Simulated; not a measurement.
Consider the formal exchange of groups at the Si–C bond: `OC[SiH2]O[SiH3]` + `OC(F)(F)F` → `F[SiH2]O[SiH3]` + `OCC(O)(F)F`.

Program: an electronic-structure code. Geometries: PBE0-D4/def2-TZVP. ΔE: electronic, gas phase. CCSD(T)/CBS is the MP2 limit (def2-TZVPP, def2-QZVPP) plus CCSD(T) − MP2 in def2-TZVPP, frozen cores. DFT in def2-TZVPP. B3LYP here is the variant with VWN-RPA as its local correlation; programs differ in this. Each species was taken in one conformer, which may not be the lowest.

`OC[SiH2]O[SiH3]`:

Cartesian coordinates in Å:
```
O -0.567 0.190 1.629
C -0.519 1.326 0.777
Si 0.872 1.008 -0.449
O 0.614 -0.428 -1.186
Si 0.043 -1.935 -0.883
H -1.329 0.259 2.209
H -1.461 1.463 0.228
H -0.330 2.254 1.337
H 2.177 0.981 0.262
H 0.882 2.081 -1.477
H 0.720 -2.536 0.293
H 0.323 -2.760 -2.086
H -1.424 -1.903 -0.653
```

`OC(F)(F)F`:

Z-matrix (Å, degrees):
```
C
F 1 1.340
F 1 1.319 2 108.6
O 1 1.341 2 112.3 3 -120.0
F 1 1.340 2 106.5 3 116.8
H 4 0.964 1 109.1 2 -59.9
```

`F[SiH2]O[SiH3]`:

```xyz
9

F    -1.450   -0.609    1.877
Si   -0.841   -1.208    0.531
O     0.389   -0.284    0.035
Si    0.917    1.149   -0.564
H    -0.327   -2.558    0.831
H    -1.927   -1.207   -0.475
H     2.133    0.891   -1.372
H     1.240    2.067    0.556
H    -0.135    1.758   -1.419
```

`OCC(O)(F)F`:

Z-matrix (Å, degrees):
```
C
C 1 1.515
O 1 1.396 2 112.3
H 1 1.097 2 107.1 3 124.5
H 1 1.090 2 107.9 3 -118.8
F 2 1.356 1 111.7 3 64.5
O 2 1.357 1 109.8 3 -57.7
F 2 1.360 1 109.3 3 -179.4
H 3 0.962 1 108.0 2 56.6
H 7 0.965 2 109.1 1 171.2
```

CCSD(T)/CBS gives -191.1 kJ/mol.

Task: Another level gave -191.5 kJ/mol. Which?
A. PBE-D4/def2-TZVPP
B. B3LYP-D4/def2-TZVPP
C. CCSD/def2-TZVPP
D. SCS-MP2/def2-TZVPP

Result: D. SCS-MP2/def2-TZVPP -191.5, B3LYP-D4 -181.0, CCSD/def2-TZVPP -186.6, PBE-D4 -168.3 kJ/mol.

Largest T1 diagnostic among the species: 0.011.

The D4 term adds +5.1 kJ/mol with B3LYP and +3.0 kJ/mol with PBE0; it sums over pairs of atoms, weighted by their polarisabilities, and B3LYP, whose exchange is more repulsive, gets the larger term.

CCSD(T)/CBS has its own doubt, a few kJ/mol and more with outer-core shells, so smaller differences from it don't rank the levels.

Wall times of runs on species here (6 to 13 atoms): PBE-D4/def2-TZVPP single point (4 runs), 0.85 to 3.3 s each on 2 to 4 threads; PBE0-D4/def2-TZVPP single point (4 runs), 0.95 to 3.8 s each on 2 to 4 threads; B3LYP-D4/def2-TZVPP single point (4 runs), 1.4 to 6.5 s each on 2 to 4 threads; PBE0-D4/def2-TZVP relaxation (4 runs), 8.5 to 56 s each on 2 to 4 threads; CCSD(T)/def2-TZVPP single point (4 runs), 26 s to 4.1 min each on 2 to 4 threads; PBE0-D4/def2-TZVP vibrational analysis (2 runs), 60 s to 2.1 min each on 2 threads. They ran on AMD EPYC 9R45 or Arm Neoverse V1 (where recorded). Some hosts were shared, and the program was a development build.
